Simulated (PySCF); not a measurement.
**Po²⁺: ionisation energy**

Po²⁺ [Xe] 4f14 5d10 6s2 6p2 (3P) → Po³⁺ [Xe] 4f14 5d10 6s2 6p1 (2P), as a difference of total energies. Calculation: PySCF 2.14, in aug-cc-pVDZ-PP with ECP60MDF; a scalar-relativistic core potential. Correlated levels: valence: 5s2 5p6 5d10 frozen. The calculations carry no spin-orbit coupling.

```
           method  ionisation energy (eV)
              UHF                  25.567
              LDA                  26.333
              PBE                  26.102
             PBE0                  26.162
           r2SCAN                  26.246
            TPSSh                  26.059
            B97-3                  25.897
          r2SCANh                  26.267
             MN15                  26.248
             ROHF                  25.539
    MP2 (valence)                  25.745
SCS-MP2 (valence)                  25.700
```

**Question.** How much does correlation contribute at MP2 (valence)?

**Answer.** 25.745 − (25.567) = 0.178 eV, measured against UHF.

Spin-orbit coupling is strong in these open shells (close to jj coupling). The scalar numbers leave it out and a first-order estimate fails, so it can dominate the gap to the real levels.

Errors of the correlated levels include the incompleteness of this basis and the frozen core.

For comparison: 27.3 ± 0.7 eV (semi-empirical (NIST evaluation); NIST Atomic Spectra Database, ionization energies).
